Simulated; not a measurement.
Reactions of BFH4O2Si (`OB[SiH](O)F`).

Calculated with an electronic-structure code (gas phase, PBE0-D4/def2-TZVP geometries, no zero-point term in ΔE). CCSD(T)/CBS is the MP2 limit (def2-TZVPP, def2-QZVPP) plus CCSD(T) − MP2 in def2-TZVPP, frozen cores. This one scheme is used for every species. DFT in def2-TZVPP. Elements past krypton have def2 core potentials. For Ge, Sn outer-core shells are correlated without core-valence functions, which leaves a few kJ/mol of doubt a bond. Scalar relativity is left out up to krypton. Each species was taken in one conformer, which may not be the lowest.

| reaction | CCSD/CBS(def2) (kJ/mol) | ωB97M-V (kJ/mol) |
| --- | --- | --- |
| `OB[SiH](O)F` + `C[SiH](O)Cl` → `O[Si@H](Cl)C[Si@@H](O)F` + `BO` | -53 | -60 |
| `OB[SiH](O)F` + `[OH][SnH3]` → `OB[O][SnH3]` + `O[SiH2]F` | -187 | -188 |
| `OB[SiH](O)F` + `F[SiH](F)Cl` → `OB[Si](F)(F)Cl` + `O[SiH2]F` | -7 | -9 |
| `OB[SiH](O)F` + `C=C(N)S` → `C=C(N)SBO` + `O[SiH2]F` | -121 | -125 |
| `OB[SiH](O)F` + `B[SiH2][SiH3]` → `B[SiH2]BO` + `O[SiH](F)[SiH3]` | 9 | 8 |
| `OB[SiH](O)F` + `O[SiH2]F` → `O[SiH](F)O[SiH2]F` + `BO` | -172 | -169 |
| `OB[SiH](O)F` + `N[SiH3]` → `OBN[SiH3]` + `O[SiH2]F` | -152 | -153 |
| `OB[SiH](O)F` + `[SH][GeH3]` → `O[SiH](F)[S][GeH3]` + `BO` | -104 | -108 |
| `OB[SiH](O)F` + ethanol → `CCOBO` + `O[SiH2]F` | -174 | -177 |
| `OB[SiH](O)F` + H₂O → `O[SiH](O)F` + `BO` | -153 | -156 |

**Question.** Give the CCSD(T)/CBS values in the same order. (Estimate.)

**Answer.** The program gave: -55, -186, -8, -126, 9, -169, -151, -106, -173, -151 kJ/mol.

Largest T1 diagnostic: 0.016, for `B[SiH2]BO`.

Wall-clock times of runs on species here (3 to 13 atoms): PBE0-D4/def2-TZVPP single point (23 runs), 0.2 to 6.5 s each on 2 to 4 threads, plus one NVIDIA H100 GPU for one of the runs; PBE0-D4/def2-TZVP vibrational analysis (19 runs), 0.8 s to 5 min each on 2 to 4 threads. They ran on various AMD EPYC, Arm Neoverse and Intel Xeon processors (where recorded). Some hosts and some GPUs were shared, and the program was a development build.
